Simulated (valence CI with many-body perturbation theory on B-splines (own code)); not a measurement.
# Bk⁵⁷⁺: one-electron terms

Computed by relativistic CI+MBPT: four valence electrons over a frozen Dirac-Fock core [Kr], a basis of 7 s, 7 p, 8 d, 6 f, 4 g, 1 h functions for each j, with the one-electron correlation potential Σ1, the two-electron term Σ2, the three-electron term Σ3, Breit, model QED; selected CI, second order for the rest, scaled by the run's own slope (own B-spline code, finite nucleus).

The last digits are not significant, and no measured levels were compared; by estimate large intervals hold to a few tenths of a per cent, small ones and those within an open d or f shell to about a per cent. Excitations out of the core, of the other parity, are not computed and may begin above about 200 eV (a cautious bound); beyond it only levels of the ground parity were kept, without lifetimes.

These are the spectroscopic orbitals of the CI (the correlating ones are not listed), shaped by the core and the other valence electrons. h is the expectation value of the core's Dirac-Fock operator, without the valence repulsion; Σ1 is computed up to l = 3 at one energy for each symmetry, that of its lowest orbital but kept below the first core excitation, so for empty shells it is not the orbital's own correlation shift; Breit and QED include the response of the core.

```
Orbital  h (hartree)  Σ1 (cm⁻¹)  Breit (cm⁻¹)  QED (cm⁻¹)  ⟨r⟩ (bohr)
  5s1/2      -100.54     -13200         18082       13502      0.4691
  6s1/2      -66.018      -5337          9551        7288      0.7133
  7s1/2      -46.702      -2809          5554        4342       1.010
  5p1/2      -97.456     -13770         27647        1829      0.4691
  6p1/2       -64.33      -5722         14941        1011      0.7171
  7p1/2      -45.682      -3052          8708         610       1.018
  5p3/2      -90.804     -10889         13806        2423      0.5059
  6p3/2      -60.742      -4786          7673        1361      0.7610
  7p3/2      -43.522      -2618          5291         830       1.070
  4d3/2      -142.53     -25843         27928       -1913      0.2821
  5d3/2      -86.204     -12896         12592        -689      0.4974
  6d3/2      -58.218      -5969          6885        -357      0.7623
  4d5/2      -139.56     -24195         17627        -460      0.2895
  5d5/2      -84.841     -12506          8082       -55.9      0.5063
  6d5/2      -57.466      -5740          4463       -13.8      0.7731
  4f5/2      -128.73     -50369         10466       -2023      0.2603
  5f5/2      -80.105     -12673          4719        -780      0.4865
  4f7/2      -127.82     -41674          3958       -1371      0.2635
  5f7/2      -79.668     -11884          1891        -485      0.4900
  5g7/2       -76.11                      140        -397      0.4482
  5g9/2      -75.939                     -660        -265      0.4500
```

Among the shells of the start configuration 4d4, Σ1 is largest in size for 4d3/2, where it is 0.083 % of h.

Lowest root of each symmetry, sizes in configuration state functions:

| J | Parity | Roots | Reference | Variational | Second order | Change by selected CI (cm⁻¹) | Change by second order (cm⁻¹) |
| --- | --- | --- | --- | --- | --- | --- | --- |
| 0 | even | 5 | 38 | 5767 | 13432 | -6376 | -1 |
| 1 | even | 4 | 76 | 11347 | 41941 | -5321 | -5 |
| 2 | even | 8 | 121 | 17914 | 78398 | -6698 | -7 |
| 3 | even | 6 | 120 | 18114 | 74452 | -6800 | -8 |
| 4 | even | 7 | 120 | 18282 | 75686 | -6410 | -7 |
| 5 | even | 2 | 86 | 13257 | 71012 | -5943 | -9 |
| 6 | even | 2 | 66 | 10646 | 58148 | -6296 | -7 |
| 1 | odd | 2 | 98 | 14163 | 47785 | -9088 | -6 |
| 2 | odd | 3 | 140 | 20901 | 86902 | -7158 | -7 |
| 3 | odd | 3 | 155 | 23949 | 104288 | -7994 | -9 |
| 4 | odd | 3 | 144 | 22539 | 109636 | -5990 | -7 |
| 5 | odd | 2 | 116 | 19538 | 57466 | -6564 | -14 |

Run time: the calculation behind this took 68 s on one thread of Intel Xeon at 2.3 GHz. The host was shared, so the time is rough.
